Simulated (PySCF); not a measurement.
Sn(Et)(OH)2(NH2), SMILES C[CH2][Sn]([NH2])([OH])[OH] (GFN2-xTB optimised geometry):

```
15

C     -1.157    -1.661     2.998
C     -1.517    -2.194     1.631
Sn    -0.613    -1.038     0.000
N      1.437    -1.038     0.000
O     -1.147    -1.617    -1.822
O     -1.257     0.833     0.000
H     -0.088    -1.726     3.177
H     -1.463    -0.624     3.107
H     -1.668    -2.250     3.760
H     -1.177    -3.220     1.504
H     -2.591    -2.154     1.460
H      1.787    -0.613    -0.853
H      1.799    -0.467     0.756
H     -0.692    -2.388    -2.153
H     -1.799     1.038    -0.761
```

Computed with CAM-B3LYP/def2-TZVP, def2 effective core potentials past Kr (PySCF 2.14.0).

Problem. What are the frontier orbital energies and the dipole moment?

Solution. HOMO-2 -9.97 eV, HOMO-1 -9.27 eV, HOMO -8.86 eV, LUMO 0.27 eV, LUMO+1 1.18 eV; dipole moment 1.83 D.

On the same geometry PBE/def2-TZVP, def2 effective core potentials past Kr (PySCF) gives HOMO-2 -6.64 eV, HOMO-1 -6.48 eV, HOMO -5.95 eV, LUMO -1.57 eV, LUMO+1 -0.41 eV; dipole moment 1.73 D.
